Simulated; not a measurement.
Reactions of `C[Si](N)(O)Br`.

Gas-phase electronic energies from the program, PBE0-D4/def2-TZVP geometries. CBS: MP2 limit from def2 TZ/QZ plus the TZ coupled-cluster correction, frozen cores. This one scheme is used for every species. Elements past krypton have def2 core potentials. For Br, Mo outer-core shells are correlated without core-valence functions, which leaves a few kJ/mol of doubt a bond. Scalar relativity is left out up to krypton. Each species was taken in one conformer, which may not be the lowest.

Order these by ΔE at CCSD(T)/CBS, lowest first. (Best estimate.)
A. `C[Si](N)(O)Br` + NH₃ → `N[Si](N)(O)Br` + CH₄
B. `C[Si](N)(O)Br` + `[OH][Mo]([OH])([F])([F])([F])[F]` → `C[O][Mo]([OH])([F])([F])([F])[F]` + `N[SiH](O)Br`
C. `C[Si](N)(O)Br` + `BB(C)OC` → `B[Si](C)(N)O` + `COB(C)Br`
D. `C[Si](N)(O)Br` → `N[SiH](Br)CO`
E. `C[Si](N)(O)Br` + HCl → `C[Si](N)(O)Cl` + HBr
F. `C[Si](N)(O)Br` → `N[SiH](O)CBr`
G. `C[Si](N)(O)Br` + H₂ → `C[SiH](N)O` + HBr

A (-68.6 kJ/mol), E (-2.4 kJ/mol), C (+26.6 kJ/mol), B (+66.9 kJ/mol), G (+99.1 kJ/mol), F (+179.0 kJ/mol), D (+225.9 kJ/mol).

Largest T1 diagnostic: 0.025, for `[OH][Mo]([OH])([F])([F])([F])[F]`.

Wall-clock times of runs on species here: PBE0-D4/def2-TZVP vibrational analysis (13 runs), 0.15 s to 5.1 min each. They ran on 2 to 4 threads of various AMD EPYC, Arm Neoverse and Intel Xeon processors (where recorded), plus one NVIDIA H100 GPU for 2 of the runs. Some shared hosts and GPUs; development build.
